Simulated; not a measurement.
Sg V, configuration [Rn] 5f14 6d2.

Calculated with a radial shooting solver on a logarithmic mesh with Libxc functionals: Dirac Kohn-Sham, BLYP, spin-unpolarised, spherical densities, finite nucleus; open shells are shared between the two j in proportion to 2j + 1; Fermi nuclear charge, rms radius 5.97 fm (estimated from 0.836 A^(1/3) + 0.57 fm).

Energy parts (eV):
total: -1108701.63
kinetic: 1495479.51
electron-nucleus: -2985764.38
Hartree: 398705.18
exchange-correlation: -17121.95

Orbitals (lengths in bohr, moments of r in powers of bohr):
orbital,occ.,eigenvalue (eV),<r^4>,<r^2>,small-component weight
1s1/2,2,-165169.0,8.827e-08,0.0001705,1.79e-01
2s1/2,2,-32715.07,0.00001101,0.002446,4.35e-02
2p1/2,2,-31785.59,5.921e-06,0.001613,4.40e-02
2p3/2,4,-23813.13,0.00001509,0.002763,3.45e-02
3s1/2,2,-8649.405,0.0003930,0.01601,1.52e-02
3p1/2,2,-8204.372,0.0003217,0.01410,1.53e-02
3p3/2,4,-6301.337,0.0006320,0.02008,1.25e-02
3d3/2,4,-5603.114,0.0003852,0.01479,1.24e-02
3d5/2,6,-5256.172,0.0004605,0.01633,1.17e-02
4s1/2,2,-2414.112,0.007494,0.07238,5.83e-03
4p1/2,2,-2201.124,0.007322,0.07072,5.74e-03
4p3/2,4,-1671.254,0.01318,0.09544,4.66e-03
4d3/2,4,-1337.581,0.01279,0.09163,4.44e-03
4d5/2,6,-1247.269,0.01483,0.09890,4.20e-03
4f5/2,6,-807.9100,0.01285,0.08677,3.85e-03
4f7/2,8,-781.9952,0.01377,0.09002,3.76e-03
5s1/2,2,-615.5006,0.1149,0.2872,2.12e-03
5p1/2,2,-523.7156,0.1287,0.3016,2.01e-03
5p3/2,4,-379.1193,0.2343,0.4066,1.58e-03
5d3/2,4,-245.1423,0.3347,0.4749,1.35e-03
5d5/2,6,-224.1343,0.3951,0.5154,1.26e-03
5f5/2,6,-71.7001,1.310,0.8506,8.05e-04
5f7/2,8,-67.9756,1.473,0.8984,7.69e-04
6s1/2,2,-130.2092,2.402,1.302,5.58e-04
6p1/2,2,-100.2923,3.457,1.543,4.70e-04
6p3/2,4,-74.5373,7.249,2.231,3.24e-04
6d3/2,0.8,-41.3427,23.03,3.863,1.82e-04
6d5/2,1.2,-39.2443,27.64,4.243,1.64e-04

The highest occupied level is 6d5/2 at -39.244 eV. The density falls to 0.001 e/bohr^3 at r = 3.39 bohr.

Time and hardware: the calculation behind this needed 0.22 s on one thread (processor not recorded).
